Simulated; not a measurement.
Molecular dynamics of ClFH₄OSi

Input:

```yaml
crystal:
  periodic: [false, false, false]
  atoms:
    - { symbol: Si, position_ang: [-0.222257, 0.088077, -0.157645] }
    - { symbol: Cl, position_ang: [0.070049, -1.265024, 2.128577] }
    - { symbol: H, position_ang: [0.913874, 0.872878, 0.336536] }
    - { symbol: F, position_ang: [-0.872268, 0.940821, -1.368466] }
    - { symbol: H, position_ang: [-0.113021, -1.270661, -0.70691] }
    - { symbol: O, position_ang: [-1.644055, 0.325116, 0.930352] }
    - { symbol: H, position_ang: [-2.522786, 0.17216, 0.543366] }
    - { symbol: H, position_ang: [-1.329536, -0.369668, 1.719089] }
basis:
  gaussian: { orbitals: "6-31G*" }
hamiltonian:
  xc: pbe0
  dispersion: d4
md:
  timestep: 0.5
  n_steps: 200
  ensemble: nve
  temperature: 100.0
  initial_velocities: maxwell_boltzmann
  seed: 3866
```

Launched with:

```bash
$ dft run input.yaml --threads 1 --pin off --max-ram 2048MiB --backend cpu --events-out ev --progress --plain --runs-dir out
```

It starts at the highest image of a converged band, a first-order saddle point between two minima.

Output, in part (step lines, the closing report, with atoms numbered from 0):

```
md step     0: t =     0.00 fs  T =   100.0 K  F+E_penalty+E_count = -25217.97589927 eV  E_kin = 0.077556 eV  conserved = -25217.89834327 eV  (24 SCF iters)
md step     1: t =     0.50 fs  T =    97.0 K  F+E_penalty+E_count = -25217.97351441 eV  E_kin = 0.075217 eV  conserved = -25217.89829771 eV  (23 SCF iters)
md step     2: t =     1.00 fs  T =    88.8 K  F+E_penalty+E_count = -25217.96707385 eV  E_kin = 0.068893 eV  conserved = -25217.89818059 eV  (23 SCF iters)
md step     3: t =     1.50 fs  T =    77.8 K  F+E_penalty+E_count = -25217.95839149 eV  E_kin = 0.060355 eV  conserved = -25217.89803609 eV  (23 SCF iters)
md step     4: t =     2.00 fs  T =    66.8 K  F+E_penalty+E_count = -25217.94970667 eV  E_kin = 0.051787 eV  conserved = -25217.89791951 eV  (23 SCF iters)
md step     5: t =     2.50 fs  T =    58.0 K  F+E_penalty+E_count = -25217.94283364 eV  E_kin = 0.044965 eV  conserved = -25217.89786839 eV  (23 SCF iters)
md step     6: t =     3.00 fs  T =    52.5 K  F+E_penalty+E_count = -25217.93858707 eV  E_kin = 0.040704 eV  conserved = -25217.89788283 eV  (23 SCF iters)
md step     7: t =     3.50 fs  T =    50.1 K  F+E_penalty+E_count = -25217.93677200 eV  E_kin = 0.038841 eV  conserved = -25217.89793127 eV  (23 SCF iters)
[... lines left out ...]
Total energy: -25218.44810616 eV, -926.7608742235 hartree
Atom 0 at    -0.546863     0.424518    -0.463271 Å, force    -0.449498    -0.121712     0.963309 eV/Å
Atom 1 at     0.346411    -1.736391     2.766579 Å, force    -0.889338     0.506653    -0.389217 eV/Å
Atom 2 at     0.568660     1.136801     0.206341 Å, force     0.070923    -0.001873     0.005229 eV/Å
Atom 3 at    -0.762239     1.105116    -1.885193 Å, force    -0.342312     0.359138    -0.252186 eV/Å
Atom 4 at    -0.266383    -0.989136    -0.768476 Å, force    -0.101529    -0.148328     0.170378 eV/Å
Atom 5 at    -1.873298     0.532033     0.597550 Å, force     1.112292    -0.091956    -0.612623 eV/Å
Atom 6 at    -1.717264     1.233641     1.249067 Å, force    -0.189583    -0.051207    -0.187442 eV/Å
Atom 7 at    -0.746794    -1.153949     2.304189 Å, force     0.789044    -0.450715     0.302552 eV/Å
Dipole moment:    -0.055552     0.287819     0.176622 e Å
```

The steps, from the saved trajectory:

| time (fs) | T (K) | potential energy less start (eV) | conserved less start (meV/atom) |
| --- | --- | --- | --- |
| 0 | 100 | 0.000 | 0.00 |
| 3 | 52 | 0.037 | 0.06 |
| 6 | 59 | 0.032 | 0.04 |
| 9 | 64 | 0.028 | 0.02 |
| 12 | 48 | 0.041 | 0.05 |
| 15 | 67 | 0.026 | 0.05 |
| 18 | 90 | 0.008 | 0.04 |
| 21 | 140 | -0.031 | 0.02 |
| 24 | 140 | -0.030 | 0.07 |
| 27 | 229 | -0.100 | 0.02 |
| 30 | 314 | -0.166 | 0.02 |
| 33 | 371 | -0.210 | 0.06 |
| 36 | 483 | -0.297 | 0.00 |
| 39 | 509 | -0.317 | 0.05 |
| 42 | 592 | -0.381 | 0.01 |
| 45 | 599 | -0.387 | 0.07 |
| 48 | 681 | -0.451 | -0.01 |
| 51 | 685 | -0.454 | 0.05 |
| 54 | 713 | -0.475 | 0.04 |
| 57 | 724 | -0.484 | 0.03 |
| 60 | 719 | -0.480 | 0.03 |
| 63 | 742 | -0.498 | 0.04 |
| 66 | 753 | -0.506 | 0.03 |
| 69 | 785 | -0.531 | 0.02 |
| 72 | 805 | -0.546 | 0.05 |
| 75 | 803 | -0.545 | 0.02 |
| 78 | 804 | -0.545 | 0.03 |
| 81 | 805 | -0.547 | 0.03 |
| 84 | 797 | -0.540 | 0.06 |
| 87 | 832 | -0.568 | -0.01 |
| 90 | 779 | -0.526 | 0.06 |
| 93 | 789 | -0.534 | 0.01 |
| 96 | 728 | -0.487 | 0.05 |
| 99 | 721 | -0.481 | 0.01 |

All steps were run. The conserved energy stayed within 0.079 meV per atom of its start (net change 0.02 meV per atom), so the integration is sound. The kinetic energy rose, since the run started high on the potential surface and went downhill. It ends in pieces (ClH + FH3OSi), so much of that is their flight and rotation, not heat. A run of 0.1 ps of so small a system gives no equilibrium averages. The orbitals stay closed-shell, which can raise the energy where a bond breaks towards radicals; this wasn't checked here.

Between its relaxed ends the band would form Si1–O6, Cl2–H8 and break Si1–Cl2, O6–H8. These pairs go: Si1–O6 1.81 → 1.70 Å, Cl2–H8 1.71 → 1.32 Å, Si1–Cl2 2.67 → 3.99 Å, O6–H8 1.10 → 2.65 Å. In the last frame they stand as after the step (other bonds may differ from the relaxed reactants and products). It ends as ClH + FH3OSi. Pairs count as bonded within 1.25 times the sum of covalent radii (0.12 Å more for H–H).

Last frame:

```xyz
8
Properties=species:S:1:pos:R:3
Si -0.547 0.424 -0.463
Cl 0.346 -1.736 2.767
H 0.569 1.137 0.206
F -0.762 1.105 -1.885
H -0.266 -0.989 -0.768
O -1.873 0.532 0.598
H -1.717 1.234 1.249
H -0.747 -1.154 2.304
```

Run time: 11 min on 1 thread of Arm Neoverse V1, with other jobs on the host, peak memory 0.17 GiB.
